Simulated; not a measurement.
Values are calculated unless marked as measured or tabulated.
All-electron atom: Pr4+ in [Kr] 4d10 4f1 5s2 5p5 5f1 (not the ground configuration).

Level of theory: Dirac Kohn-Sham, LDA (Slater exchange, Perdew-Wang correlation), spin-unpolarised, spherical densities, point nucleus; open shells fill j = l - 1/2 first (a radial shooting solver on a logarithmic mesh with Libxc functionals).

Energy parts (hartree):
total: -9231.3775
kinetic: 9928.6054
electron-nucleus: -22419.9992
Hartree: 3467.7227
exchange-correlation: -207.7063

Orbitals (lengths in bohr, moments of r in powers of bohr; <r^-3> diverges for s and p1/2):
orbital,occ.,eigenvalue (hartree),<1/r>,<r^4>,<r^-3>
1s1/2,2,-1535.940,64.65,1.650e-06,-
2s1/2,2,-248.8431,15.27,0.0002697,-
2p1/2,2,-235.3877,15.26,0.0001691,-
2p3/2,4,-217.6909,13.77,0.0002125,7502
3s1/2,2,-55.41926,5.518,0.01092,-
3p1/2,2,-49.68680,5.435,0.01011,-
3p3/2,4,-46.18356,5.061,0.01201,1526
3d3/2,4,-36.14426,4.931,0.009093,251.6
3d5/2,6,-35.38887,4.837,0.009594,228.0
4s1/2,2,-12.70880,2.305,0.2733,-
4p1/2,2,-10.55676,2.203,0.3166,-
4p3/2,4,-9.78544,2.079,0.3739,337.1
4d3/2,4,-6.23610,1.869,0.5508,46.72
4d5/2,6,-6.09856,1.838,0.5800,41.93
5s1/2,2,-3.18009,0.9509,7.054,-
5p1/2,2,-2.53680,0.8635,10.25,-
5p3/2,3,-2.39974,0.8226,12.00,59.99
4f5/2,1,-2.03630,1.383,2.262,5.740
4f7/2,0,-2.01926,1.374,2.324,5.599
5f5/2,1,-0.70497,0.3827,252.7,0.5157
5f7/2,0,-0.70345,0.3818,255.4,0.5086

The highest occupied level is 5f5/2 at -19.183 eV. The configuration is held as typed, so some empty levels lie below it. The density falls to 0.001 e/bohr^3 at r = 4.23 bohr.

Run time: the calculation behind this took 0.28 s (wall time) on one thread (processor not recorded).
